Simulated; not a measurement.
# Molecular dynamics of CaH₁₆Cl₂O₈

Input file:

```yaml
accuracy: low
crystal:
  lattice:
    - [7.35453, 0.0, 0.0]
    - [0.0, 7.35453, 0.0]
    - [0.0, 0.0, 7.35453]
  atoms:
    - { symbol: O, position: [0.31731435, -0.11045834, 0.08645525] }
    - { symbol: H, position: [0.34434478, 0.00445859, 0.02758578] }
    - { symbol: H, position: [0.21024605, -0.08283615, 0.16419279] }
    - { symbol: O, position: [0.77196147, 0.66585788, 0.23970104] }
    - { symbol: H, position: [0.84510277, 0.7760214, 0.26299058] }
    - { symbol: H, position: [0.83230339, 0.57463084, 0.31478506] }
    - { symbol: O, position: [0.84206518, 0.07380349, 0.74672524] }
    - { symbol: H, position: [0.79891996, -0.01182154, 0.65697835] }
    - { symbol: H, position: [0.97349802, 0.07858132, 0.73103568] }
    - { symbol: O, position: [0.45889338, 0.40299009, 0.23129626] }
    - { symbol: H, position: [0.48604235, 0.4279022, 0.35983555] }
    - { symbol: H, position: [0.51719703, 0.28694038, 0.20485046] }
    - { symbol: O, position: [0.09486417, 0.50837397, 0.53025382] }
    - { symbol: H, position: [0.18064625, 0.60126678, 0.56766359] }
    - { symbol: H, position: [0.15988657, 0.39537323, 0.55799392] }
    - { symbol: O, position: [0.2211239, 0.11423255, 0.65048335] }
    - { symbol: H, position: [0.17207018, 0.07856079, 0.53239443] }
    - { symbol: H, position: [0.3106714, 0.01920742, 0.67327446] }
    - { symbol: O, position: [0.68147542, 0.09799274, 0.07113617] }
    - { symbol: H, position: [0.77969077, 0.07635375, 0.15920416] }
    - { symbol: H, position: [0.738613, 0.06614929, -0.04624659] }
    - { symbol: O, position: [0.68574977, 0.4294937, 0.89820713] }
    - { symbol: H, position: [0.73529554, 0.41974784, 0.77776853] }
    - { symbol: H, position: [0.70789244, 0.31368054, 0.95984018] }
    - { symbol: Ca, position: [0.52741862, 0.65786715, 0.03798256] }
    - { symbol: Cl, position: [0.49034397, 0.75685753, 0.68902899] }
    - { symbol: Cl, position: [0.99830415, 0.99363376, 0.31841765] }
basis:
  ecutwfc: 500.0
kpoints:
  mp_grid: { grid: [1, 1, 1] }
hamiltonian:
  xc: r2scan
  dispersion: d3bj
scf:
  occupations: { method: fermi_dirac, width: 0.02 }
  lower_state_search: "off"
md:
  timestep: 0.5
  n_steps: 30
  ensemble: nvt_langevin
  temperature: 1000.0
  initial_velocities: maxwell_boltzmann
  seed: 610626
  friction: 0.02
  masses: [{ species: H, mass: 2.014 }]
```

Launched with:

```bash
$ dft run input.yaml --threads 1 --pin off --max-ram 3072MiB --backend cpu --events-out ev --progress --plain --runs-dir out
```

It starts from a partly relaxed structure (largest force component 0.82 eV/Å).

Output, in part (one step line in 2):

```
md step     0: t =     0.00 fs  T =   963.0 K  F+E_penalty+E_count = -8803.38059154 eV  E_kin = 3.360760 eV  (8 SCF iters)
md step     2: t =     1.00 fs  T =   898.3 K  F+E_penalty+E_count = -8803.28925903 eV  E_kin = 3.135011 eV  (8 SCF iters)
md step     4: t =     2.00 fs  T =   858.8 K  F+E_penalty+E_count = -8802.99304584 eV  E_kin = 2.997249 eV  (8 SCF iters)
md step     6: t =     3.00 fs  T =   761.5 K  F+E_penalty+E_count = -8802.74584815 eV  E_kin = 2.657782 eV  (6 SCF iters)
md step     8: t =     4.00 fs  T =   742.5 K  F+E_penalty+E_count = -8802.69094339 eV  E_kin = 2.591325 eV  (6 SCF iters)
md step    10: t =     5.00 fs  T =   801.3 K  F+E_penalty+E_count = -8802.73652951 eV  E_kin = 2.796720 eV  (8 SCF iters)
md step    12: t =     6.00 fs  T =   735.9 K  F+E_penalty+E_count = -8802.70943140 eV  E_kin = 2.568300 eV  (6 SCF iters)
md step    14: t =     7.00 fs  T =   723.2 K  F+E_penalty+E_count = -8802.53026935 eV  E_kin = 2.523919 eV  (6 SCF iters)
md step    16: t =     8.00 fs  T =   648.9 K  F+E_penalty+E_count = -8802.24290966 eV  E_kin = 2.264722 eV  (5 SCF iters)
md step    18: t =     9.00 fs  T =   670.3 K  F+E_penalty+E_count = -8802.03525619 eV  E_kin = 2.339457 eV  (6 SCF iters)
md step    20: t =    10.00 fs  T =   688.8 K  F+E_penalty+E_count = -8802.03973670 eV  E_kin = 2.404082 eV  (7 SCF iters)
md step    22: t =    11.00 fs  T =   726.0 K  F+E_penalty+E_count = -8802.17755417 eV  E_kin = 2.533863 eV  (6 SCF iters)
md step    24: t =    12.00 fs  T =   756.2 K  F+E_penalty+E_count = -8802.28696929 eV  E_kin = 2.639209 eV  (6 SCF iters)
md step    26: t =    13.00 fs  T =   745.2 K  F+E_penalty+E_count = -8802.20838770 eV  E_kin = 2.600631 eV  (6 SCF iters)
md step    28: t =    14.00 fs  T =   649.8 K  F+E_penalty+E_count = -8801.92237665 eV  E_kin = 2.267745 eV  (6 SCF iters)
md step    30: t =    15.00 fs  T =   564.1 K  F+E_penalty+E_count = -8801.68725220 eV  E_kin = 1.968657 eV  (8 SCF iters)
```

All steps were run. The mean temperature of the second half is 31 % below the set value. A run of 0.015 ps of so small a system gives no equilibrium averages. Limits of this set-up: coarse k mesh, low accuracy level.

Mean squared displacements from the first frame to the last, about the centre of mass: O 0.03 Å², H 0.10 Å², Ca 0.01 Å², Cl 0.01 Å².

Last frame:

```xyz
27
Lattice="7.3545 0.0000 0.0000 0.0000 7.3545 0.0000 0.0000 0.0000 7.3545" Properties=species:S:1:pos:R:3
O 2.196 -0.750 0.830
H 2.435 -0.140 0.192
H 1.444 -0.319 1.430
O 5.894 4.885 1.713
H 6.514 5.618 1.585
H 6.114 4.575 2.543
O 6.239 0.518 5.512
H 5.948 -0.369 5.195
H 7.204 0.570 5.447
O 3.265 2.932 1.667
H 3.582 3.216 2.501
H 3.876 2.213 1.352
O 0.782 3.677 3.840
H 1.278 4.413 4.316
H 1.191 2.888 4.177
O 1.648 1.129 4.689
H 1.243 0.904 3.831
H 2.316 0.321 4.659
O 5.007 0.794 0.463
H 5.713 0.811 1.136
H 5.369 0.294 -0.225
O 5.036 3.206 6.619
H 4.828 2.874 5.765
H 5.203 2.349 7.056
Ca 3.863 4.750 0.228
Cl 3.607 5.559 5.135
Cl 7.391 7.254 2.267
```

Time of the run: 6.5 min on 1 CPU thread of a shared host.
